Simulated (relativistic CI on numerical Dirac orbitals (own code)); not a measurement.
**Am LXVII: computed level list**

Calculated at this level of theory: Dirac-Coulomb-Breit CI, KLI orbitals optimised for each configuration, a model potential for QED, unscaled Slater integrals (own radial code, finite nucleus).

CI space (outside the closed core [Ar]): 3d10 4s, 3d10 4p, 3d10 4d, 3d10 4f, 3d10 5s, 3d10 5p, 3d10 5d, 3d10 5f, 3d10 5g, 3d9 4p2, 3d9 4s2, 3d8 4s 4p2, 3d10 6s, 3d9 4p 4d, 3d10 6p, 3d10 6d. Levels of other configurations are missing.

```
No.  Configuration  Term     J  E (10³ cm⁻¹)   %  Landé g               jj configuration (%)
 41    3d9 4p2(3P)    4F   5/2       30474.4  55    1.039  3d3/2^3 3d5/2^6 4p1/2 4p3/2 (100)
 42    3d9 4p2(1D)    2G   7/2       30500.6  60    0.996  3d3/2^3 3d5/2^6 4p1/2 4p3/2 (100)
 43    3d9 4p2(1D)    2P   1/2       30525.3  43    1.644  3d3/2^3 3d5/2^6 4p1/2 4p3/2 (100)
 44    3d9 4p2(1D)    2F   5/2       30548.3  52    1.046  3d3/2^3 3d5/2^6 4p1/2 4p3/2 (100)
 45    3d9 4p2(1D)    2D   3/2       30556.2  41    1.181  3d3/2^3 3d5/2^6 4p1/2 4p3/2 (100)
 46      3d9 4p 4d   2P°   3/2       30565.9  32    1.356          3d5/2^5 4p1/2 4d3/2 (100)
 47      3d9 4p 4d   2F°   7/2       30577.1  36    1.072          3d5/2^5 4p1/2 4d3/2 (100)
 48      3d9 4p 4d   2D°   5/2       30608.9  32    1.148          3d5/2^5 4p1/2 4d3/2 (100)
 49      3d9 4p 4d   2P°   1/2       31089.1  48    1.334          3d5/2^5 4p1/2 4d5/2 (100)
 50      3d9 4p 4d   4F°   9/2       31090.4  58    1.235          3d5/2^5 4p1/2 4d5/2 (100)
 51      3d9 4p 4d   2D°   3/2       31096.7  51    0.991           3d5/2^5 4p1/2 4d5/2 (99)
 52      3d9 4p 4d   2H°  11/2       31121.1  41    1.138          3d5/2^5 4p1/2 4d5/2 (100)
 53      3d9 4p 4d   2D°   5/2       31144.0  31    1.246          3d5/2^5 4p1/2 4d5/2 (100)
 54      3d9 4p 4d   4D°   7/2       31157.0  31    1.187          3d5/2^5 4p1/2 4d5/2 (100)
 55      3d9 4p 4d   2P°   3/2       31165.3  29    1.279          3d5/2^5 4p1/2 4d5/2 (100)
 56      3d9 4p 4d   2F°   7/2       31170.0  29    1.169          3d5/2^5 4p1/2 4d5/2 (100)
 57      3d9 4p 4d   2F°   5/2       31179.3  38    1.085           3d5/2^5 4p1/2 4d5/2 (99)
 58      3d9 4p 4d   2G°   9/2       31187.3  37    1.129          3d5/2^5 4p1/2 4d5/2 (100)
 59      3d9 4p 4d   4D°   1/2       31455.4  43    0.650           3d5/2^5 4p1/2 4d5/2 (88)
 60    3d9 4p2(3P)    4F   9/2       31844.4  66    1.242              3d5/2^5 4p3/2^2 (100)
 61    3d9 4p2(1D)    2F   7/2       31845.1  52    1.234              3d5/2^5 4p3/2^2 (100)
 62    3d9 4p2(3P)    2P   1/2       31861.4  68    0.977              3d5/2^5 4p3/2^2 (100)
 63    3d9 4p2(3P)    2D   5/2       31888.5  62    1.228              3d5/2^5 4p3/2^2 (100)
 64    3d9 4p2(3P)    2P   3/2       31896.5  48    1.202              3d5/2^5 4p3/2^2 (100)
 65    3d9 4p2(1S)    2D   5/2       31992.5  65    1.183              3d5/2^5 4p3/2^2 (100)
 66      3d9 4p 4d   4H°   7/2       32114.4  60    0.761  3d3/2^3 3d5/2^6 4p1/2 4d3/2 (100)
 67      3d9 4p 4d   2D°   3/2       32156.5  44    0.755  3d3/2^3 3d5/2^6 4p1/2 4d3/2 (100)
 68      3d9 4p 4d   4G°   5/2       32195.5  46    0.765  3d3/2^3 3d5/2^6 4p1/2 4d3/2 (100)
 69      3d9 4p 4d   2P°   1/2       32260.5  50    0.832   3d3/2^3 3d5/2^6 4p1/2 4d3/2 (99)
 70      3d9 4p 4d   2F°   5/2       32353.5  41    0.791  3d3/2^3 3d5/2^6 4p1/2 4d3/2 (100)
```

Energies count from the lowest computed level; ° marks odd parity. Percentages are summed over parent terms; the parents shown are those of the largest component, closed shells are left out there. Filled j subshells are mostly left out of the jj labels.

The mean weight of the leading LS term, summed over parents, in these 30 levels is 46 %, and that of the leading jj configuration (from the same eigenvectors) 99 %, so the LS labels are nominal.

At this charge energies of transitions that change n are usually good to better than 1 %, and those within a shell (Δn = 0) to a few per cent.

LS names give the leading component of a level, which can be under half, so a name can repeat, a term be missing and a line seem to break the LS rules.

Run time: the calculation behind this needed 1.2 s of wall time on one thread (processor not recorded).
